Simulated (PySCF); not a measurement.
Compound: CH7Cl3Ge2Si.
Cartesian coordinates in Å at the PBE0-D3(BJ)/def2-SVP level; atoms count from 1:
```
atom  x, y, z in Å
Cl1   -1.7987    0.3575    1.8889
C2    -1.9978    0.6294    0.1368
Cl3   -3.7248    0.7810   -0.2586
Cl4   -1.1501    2.1283   -0.3332
Si5   -1.2277   -0.8628   -0.8084
Ge6    1.0014   -1.1905   -0.0321
Ge7    2.1950    0.8659    0.4347
H8    -1.3048   -0.5280   -2.2594
H9    -2.0979   -2.0356   -0.5046
H10    1.7582   -1.9819   -1.1193
H11    0.9444   -2.0632    1.2360
H12    3.6446    0.5097    0.8180
H13    1.5334    1.6092    1.6043
H14    2.2177    1.7662   -0.8108
```

All values: PBE0/pcSseg-1 (PySCF, non-relativistic), on one gas-phase PBE0-D3(BJ)/def2-SVP geometry that isn't relaxed in the solvent. The solvent is an IEF-PCM continuum (Bondi radii, 1.10 Å for H, scaled by 1.2). Specific hydrogen bonds and non-electrostatic terms are outside this model. Spin–orbit coupling is left out although an atom past zinc is present.

| run | E − E(gas) (kcal/mol) | HOMO (eV) | HOMO–LUMO gap (eV) | dipole (D) |
| --- | --- | --- | --- | --- |
| gas | 0.00 | -8.20 | 6.96 | 1.43 |
| P | -1.26 | -8.02 | 6.85 | 1.97 |
| Q | -0.93 | -8.05 | 6.88 | 1.81 |

Q: The runs were made in acetone and chloroform. Which run belongs to which solvent?

A: P = acetone, Q = chloroform. The dielectric constants are 4.711 (chloroform), 20.49 (acetone), and the energy falls further as ε rises. In this model the ground state sees the solvent through ε alone.

Q: How constant is the ratio of the lowering to (ε − 1)/(2ε + 1)?

A: 
| solvent | (ε − 1)/(2ε + 1) | E − E(gas) (kcal/mol) | ratio (kcal/mol) | polarisation term (kcal/mol) |
| --- | --- | --- | --- | --- |
| chloroform | 0.356 | -0.93 | -2.6 | -1.01 |
| acetone | 0.464 | -1.26 | -2.7 | -1.42 |

The ratio changes by +3.8 % in size from chloroform to acetone. The polarisation term is half the interaction of the solute with the induced surface charges.

Cost: 3 timed runs behind this (PBE0/pcSseg-1 NMR shielding; inputs of 14 atoms) took 86 s to 1.7 min of wall time each, on one thread of Arm Neoverse N1. The hosts were shared, so the times are rough.
